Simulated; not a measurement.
Trial structure: [I3Si]+ (intended: bonds I1–Si2, Si2–I3, Si2–I4), bond I1-Si2 stretched by 0.9 A.

```xyz
4

I     -2.3713    -2.1440    -0.1750
Si    -0.0696     0.2123     0.2542
I      2.1441    -0.6679    -0.0970
I      0.2968     2.5996     0.0179
```
Charge +1, spin multiplicity 1.

**Question.** Where does a relaxation with PBE0/def2-TZVP with def2 ECPs, restricted take it?

**Answer.** After 7 energy evaluations the energy has fallen by 2.80 eV and the intended bonds are there. Against the start: Newly counted as bonds: I1–Si2 (3.32 → 2.34 Å). The end point (D3h): minimum.

Final geometry:
Distances (Å): I1–Si2 2.340, Si2–I3 2.340, Si2–I4 2.340; angles (°): I1–Si2–I3 120.0, I1–Si2–I4 120.0, I3–Si2–I4 120.0.

Bonds are judged by distance (1.2 times the sum of covalent radii, 1.32 for bridging hydrogen, 1.5 where pieces are held stiffly; atoms across a flat four-ring of two O, N, S or halogen bridges, and doubly bridged s-block atoms, are not joined).

The first relaxation and Hessian took about 4 core-minutes (a rough figure).
